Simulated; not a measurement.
Reaction (ligand exchange at the Si–N bond): `O=C(S)N[SiH3]` + `CB(C)O` → `CB(C)O[SiH3]` + `NC(=O)S`

Gas-phase electronic energies from the program, PBE0-D4/def2-TZVP geometries. CCSD(T)/CBS adds triple-zeta CCSD(T) − MP2 to the extrapolated MP2 energy (def2 sets, frozen cores). Each species was taken in one conformer, which may not be the lowest.

```tsv
species	CCSD(T)/CBS(def2) energy (Eh)
`O=C(S)N[SiH3]`	-857.81479
`CB(C)O`	-180.36349
`CB(C)O[SiH3]`	-470.67451
`NC(=O)S`	-567.51398
```

Question: Work out ΔE.

Answer: ΔE = (-470.67451) + (-567.51398) − (-857.81479) − (-180.36349) = -0.01021 Eh = -26.8 kJ/mol.

Largest T1 diagnostic among the species: 0.015.

In def2-TZVPP, CCSD(T) changes the Hartree–Fock value by +15.1 kJ/mol (the triples alone add +2.3 kJ/mol) and MP2 changes it by +15.2 kJ/mol.

Wall times of runs on species here: PBE0-D4/def2-TZVP vibrational analysis (3 runs), 62 s to 5.7 min each. They ran on 2 to 4 threads of Arm Neoverse V2 (where recorded). Some shared hosts; development build.
